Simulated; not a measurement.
Species: CBr$_{3}$F, charge 0, singlet. CBr3F (SMILES C(Br)(F)(Br)Br).
B3LYP-D3(BJ)/def2-TZVP minimum from the program:
```
C
F 1 1.3374
Br 1 1.9534 2 108.26
Br 1 1.9534 2 108.26 3 120.00
Br 1 1.9534 2 108.26 3 -120.00
```

Total energies in hartree. Radicals and triplets start from unrestricted determinants; spin-orbit coupling is neglected. Correlated methods leave the cores frozen (noble-gas shells, and filled d and f shells in the p block). No relativity. Spin-orbit terms, left out, reach several kcal/mol for Br and I, and more for heavier atoms.

| species | HF/cc-pVTZ | CCSD(T)/cc-pVTZ | HF/cc-pVQZ | CCSD(T)/cc-pVQZ | CCSD(T)/cc-pVDZ | CCSDT(Q)/cc-pVDZ |
|---|---|---|---|---|---|---|
| 1: CBr3F (tribromo(fluoro)methane, SMILES FC(Br)(Br)Br) | -7854.70153 | -7855.67840 | -7854.72126 | -7855.78730 | -7855.14367 | -7855.14608 |
| 2: F (doublet) | -99.40552 | -99.62036 | -99.41377 | -99.65026 | -99.52757 | -99.52776 |
| 3: C (triplet) | -37.69157 | -37.78076 | -37.69331 | -37.78654 | -37.76038 | -37.76071 |
| 4: Br (doublet) | -2572.44509 | -2572.60263 | -2572.44802 | -2572.62195 | -2572.47590 | -2572.47619 |

### Question
Work out the atomisation energy (electronic, to ground-state atoms) in kcal/mol: take Hartree-Fock from cc-pVQZ, extrapolate the CCSD(T) correlation energy as X^-3 (X = 3, 4), and add CCSDT(Q) - CCSD(T) in cc-pVDZ. 1 hartree = 627.51 kcal/mol.

### Answer

Species 1: correlation (64·(-1.06604) - 27·(-0.97687))/37 = -1.13111; step -0.00241; E1 = -7854.72126 + (-1.13111) + (-0.00241) = -7855.85478
Species 2: correlation (64·(-0.23649) - 27·(-0.21484))/37 = -0.25229; step -0.00019; E2 = -99.41377 + (-0.25229) + (-0.00019) = -99.66625
Species 3: correlation (64·(-0.09323) - 27·(-0.08919))/37 = -0.09618; step -0.00033; E3 = -37.69331 + (-0.09618) + (-0.00033) = -37.78982
Species 4: correlation (64·(-0.17393) - 27·(-0.15754))/37 = -0.18589; step -0.00029; E4 = -2572.44802 + (-0.18589) + (-0.00029) = -2572.63420
-1·E1 +1·E2 +1·E3 +3·E4 = 0.49611 hartree = 311.3 kcal/mol.
